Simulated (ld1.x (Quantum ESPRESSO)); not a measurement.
**lawrencium PAW: all-electron and pseudo phase curves**

```
Element                 : Lr
Generator               : ld1.x (Quantum ESPRESSO) 7.5
Type                    : PAW
Functional              : PBEsol
Relativity              : scalar-relativistic
Frozen core             : [Xe] 4f14 5d10 5f14
Valence charge          : 11
Reference configuration : 6s2 6p6 6d1 7s1 7p0 (charge +1)
Partial waves           : 6s (bound): rcut 1.90, rcutus 2.35 bohr; 7s (bound): rcut 1.90, rcutus 2.35 bohr; 6p (bound): rcut 2.15, rcutus 2.75 bohr; 7p (bound, empty): rcut 2.15, rcutus 2.75 bohr; 6d (bound): rcut 2.65, rcutus 3.45 bohr; 6d channel at 2.1 Ry: rcut 2.65, rcutus 3.45 bohr
Local potential         : all-electron potential smoothed inside 2.35 bohr (lloc = -1)
Core correction         : Bessel-smoothed model core, default radius (core density twice the valence density)
Augmentation charge     : PSQ, inside the norm-conserving radii
```

The phase is arctan(r·u′/u) with u = r·R(r), unwrapped; energies in Ry, scanned from -8 to 5 Ry. A pole is an energy at which the radial function vanishes at the test radius. The pseudo phase is shifted by a multiple of π to meet the all-electron one at the reference energy, and phase errors are pseudo minus all-electron; the curves can meet again beyond the range given. Levels narrower than the energy grid can be missing from the lists of poles.

| channel | radius (bohr) | reference energy (Ry) | poles, all-electron | poles, pseudo | unbroken range about the reference energy with phases within 0.05 rad | phase error 1 Ry above the reference energy (rad) |
| --- | --- | --- | --- | --- | --- | --- |
| s | 3.75 | -0.81 | -0.18, 4.03 | -0.18, 4.10 | the whole range | -0.000 |
| d | 3.75 | -0.54 | -0.27, 2.86 | -0.27, 2.84 | below 0.9 | -0.010 |

The ghost test of this file was not conclusive. Its overlap operator is not positive definite in a basis up to 400 Ry (lowest eigenvalue s -0.09, p -4.46), so the file is unfit for use: the generalised eigenproblem breaks down once the basis is large enough, and its test numbers describe a broken file.

Phases in the d channel:

| E (Ry) | all-electron | pseudo |
| --- | --- | --- |
| -8.00 | 1.474 | 1.474 |
| -7.76 | 1.472 | 1.472 |
| -7.52 | 1.470 | 1.470 |
| -7.28 | 1.469 | 1.468 |
| -7.04 | 1.467 | 1.467 |
| -6.80 | 1.465 | 1.465 |
| -6.56 | 1.463 | 1.463 |
| -6.32 | 1.460 | 1.460 |
| -6.08 | 1.458 | 1.458 |
| -5.84 | 1.456 | 1.456 |
| -5.60 | 1.453 | 1.453 |
| -5.36 | 1.450 | 1.450 |
| -5.12 | 1.447 | 1.447 |
| -4.88 | 1.444 | 1.443 |
| -4.64 | 1.440 | 1.440 |
| -4.40 | 1.436 | 1.436 |
| -4.16 | 1.432 | 1.431 |
| -3.92 | 1.427 | 1.427 |
| -3.68 | 1.421 | 1.421 |
| -3.44 | 1.415 | 1.415 |
| -3.20 | 1.409 | 1.408 |
| -2.96 | 1.401 | 1.400 |
| -2.72 | 1.392 | 1.391 |
| -2.48 | 1.381 | 1.380 |
| -2.24 | 1.367 | 1.367 |
| -2.00 | 1.351 | 1.350 |
| -1.76 | 1.329 | 1.327 |
| -1.52 | 1.297 | 1.296 |
| -1.28 | 1.248 | 1.246 |
| -1.04 | 1.152 | 1.149 |
| -0.80 | 0.846 | 0.842 |
| -0.56 | -0.881 | -0.881 |
| -0.32 | -1.522 | -1.524 |
| -0.08 | -1.681 | -1.684 |
| 0.16 | -1.784 | -1.788 |
| 0.40 | -1.896 | -1.905 |
| 0.64 | -2.080 | -2.097 |
| 0.88 | -2.517 | -2.558 |
| 1.12 | -3.518 | -3.562 |
| 1.36 | -4.173 | -4.184 |
| 1.60 | -4.413 | -4.416 |
| 1.84 | -4.528 | -4.528 |
| 2.08 | -4.596 | -4.596 |
| 2.32 | -4.642 | -4.642 |
| 2.56 | -4.677 | -4.678 |
| 2.80 | -4.706 | -4.708 |
| 3.04 | -4.732 | -4.735 |
| 3.28 | -4.756 | -4.762 |
| 3.52 | -4.781 | -4.791 |
| 3.76 | -4.809 | -4.826 |
| 4.00 | -4.843 | -4.872 |
| 4.24 | -4.887 | -4.945 |
| 4.48 | -4.953 | -5.091 |
| 4.72 | -5.072 | -5.532 |
| 4.96 | -5.353 | -6.847 |

Timing: the calculation behind this took 2.5 s on one thread (processor not recorded).
